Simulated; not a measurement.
Reaction (cleavage of the Al–Si bond): `C=C(F)[SiH2][AlH2]` + `CC(=N)O` → `C/C(O)=[N]\[AlH2]` + `C=C(F)[SiH3]`

Isolated molecules relaxed with PBE0-D4/def2-TZVP; ΔE leaves out vibrations. CCSD(T)/CBS adds triple-zeta CCSD(T) − MP2 to the extrapolated MP2 energy (def2 sets, frozen cores). DFT in def2-TZVPP. B3LYP here is the variant with VWN-RPA as its local correlation; programs differ in this. Each species was taken in one conformer, which may not be the lowest.

`C=C(F)[SiH2][AlH2]`:

Z-matrix (Å, degrees):
```
Si
Al 1 2.457
C 1 1.885 2 111.5
H 1 1.492 2 111.7 3 -120.6
H 1 1.492 2 111.7 3 120.7
H 2 1.587 1 120.1 3 -179.9
H 2 1.590 1 120.5 3 0.1
F 3 1.354 1 114.5 2 180.0
C 3 1.325 1 127.1 2 -0.0
H 9 1.082 3 120.0 1 0.0
H 9 1.085 3 121.4 1 180.0
```

`CC(=N)O`:

Cartesian coordinates in Å:
```
C 0.990 0.050 -0.322
C -0.408 -0.028 0.196
N -1.499 0.021 -0.440
O -0.429 -0.169 1.534
H 1.507 0.897 0.135
H 1.539 -0.852 -0.044
H 1.002 0.161 -1.405
H -1.341 0.129 -1.436
H -1.362 -0.210 1.783
```

`C/C(O)=[N]\[AlH2]`:

Cartesian coordinates in Å:
```
C -1.330 0.939 0.598
C -0.448 -0.258 0.426
O -0.910 -1.291 1.169
N 0.572 -0.338 -0.286
Al 1.962 -0.247 -1.330
H -1.358 1.227 1.652
H -0.964 1.768 -0.001
H -2.352 0.690 0.304
H -0.305 -2.029 1.018
H 3.346 0.193 -0.701
H 1.787 -0.653 -2.850
```

`C=C(F)[SiH3]`:

Cartesian coordinates in Å:
```
C -0.409 -1.503 0.238
C 0.079 -0.324 0.589
F 0.528 -0.148 1.854
Si 0.229 1.197 -0.500
H -0.457 -2.329 0.939
H -0.770 -1.655 -0.770
H -0.301 0.844 -1.839
H -0.553 2.314 0.087
H 1.653 1.605 -0.599
```

| level | ΔE (kcal/mol) | difference from CCSD(T)/CBS |
| --- | --- | --- |
| PBE-D4 | -18.3 | 2.7 |
| r2SCAN-D4 | -21.9 | -0.9 |
| PBE0-D4 | -18.5 | 2.5 |
| B3LYP-D4 | -22.9 | -1.9 |
| ωB97M-V | -22.6 | -1.6 |
| B2PLYP | -23.6 | -2.6 |
| PBE0 | -18.7 | 2.3 |
| B3LYP | -23.1 | -2.1 |
| SCS-MP2/def2-TZVPP | -24.0 | -3.0 |
| CCSD/def2-TZVPP | -21.4 | -0.4 |
| CCSD(T)/def2-TZVPP | -21.2 | -0.2 |
| HF/def2-QZVPP | -24.4 | -3.4 |
| SCS-MP2/def2-QZVPP | -23.9 | -2.9 |
| HF/CBS(def2) | -24.4 | -3.4 |
| MP2/CBS(def2) | -23.8 | -2.8 |
| CCSD/CBS(def2) | -21.2 | -0.2 |
| CCSD(T)/CBS | -21.0 | 0 |

Largest T1 diagnostic among the species: 0.014.

CCSD(T)/CBS has its own doubt, a few kJ/mol and more with outer-core shells, so smaller differences from it don't rank the levels.

Wall-clock times of runs on species here (9 to 11 atoms): PBE-D4/def2-TZVPP single point (4 runs), 2.2 to 2.7 s each on 2 to 4 threads; B3LYP-D4/def2-TZVPP single point (4 runs), 3.3 to 4.8 s each on 2 to 4 threads; B97M-V/def2-TZVPP single point (2 runs), 7.5 to 9 s each on 2 threads; wB97M-V/def2-TZVPP single point (4 runs), 9.5 to 12 s each on 2 to 4 threads; PBE0-D4/def2-TZVP relaxation (4 runs), 22 s to 2.4 min each on 2 to 4 threads; CCSD(T)/def2-TZVPP single point (4 runs), 56 s to 2.3 min each on 2 to 4 threads. They ran on Arm Neoverse V1 or Arm Neoverse V2. The hosts were shared, and the program was a development build.
